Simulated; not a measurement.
Effect of the nuclear size on neutral darmstadtium, [Rn] 5f14 6d9 7s1. Method: Dirac Kohn-Sham, relativistic LDA (MacDonald-Vosko exchange, VWN5 correlation), spin-unpolarised, spherical densities, finite nucleus; open shells fill j = l - 1/2 first; Fermi nuclear charge, rms radius 6.05 fm; computed with a radial shooting solver on a logarithmic mesh with Libxc functionals. The rms radius is varied about that value; shifts are against it.

| rms radius (fm) | total energy shift (eV) | density at nucleus (e/bohr^3) | 1s1/2 shift (meV) | 2s1/2 shift (meV) | 6s1/2 shift (meV) | 6p1/2 shift (meV) | 7s1/2 shift (meV) | 6d5/2 shift (meV) | 7p1/2 (empty) shift (meV) |
|---|---|---|---|---|---|---|---|---|---|
| 5.1081 | -632 | 3.311e+07 | -226000 | -46900 | -226 | -29.2 | -23.1 | 4.32 | -0.652 |
| 5.7677 | -192 | 2.975e+07 | -68600 | -14200 | -68.6 | -8.88 | -7.01 | 1.31 | -0.199 |
| 6.0522 | 0 | 2.852e+07 | 0.000 | 0.000 | 0.000 | 0.000 | 0.000 | 0.000 | 0.000 |
| 6.4214 | 251 | 2.706e+07 | 89600 | 18600 | 89.6 | 11.6 | 9.14 | -1.72 | 0.262 |
| 6.8814 | 565 | 2.546e+07 | 202000 | 41900 | 202 | 26.3 | 20.6 | -3.87 | 0.595 |

Slopes of the eigenvalues against <r^2> in GHz/fm^2, as finite differences over the two radii next to the reference (eigenvalue slopes, not the field-shift constants of lines): 1s1/2 4800000, 2s1/2 995000, 6s1/2 4800, 6p1/2 623, 7s1/2 490, 6d5/2 -91.9, 7p1/2 (empty) 14.0.

Timing: 5 timed runs behind this took 0.26 s of wall time each, on one thread (processor not recorded).
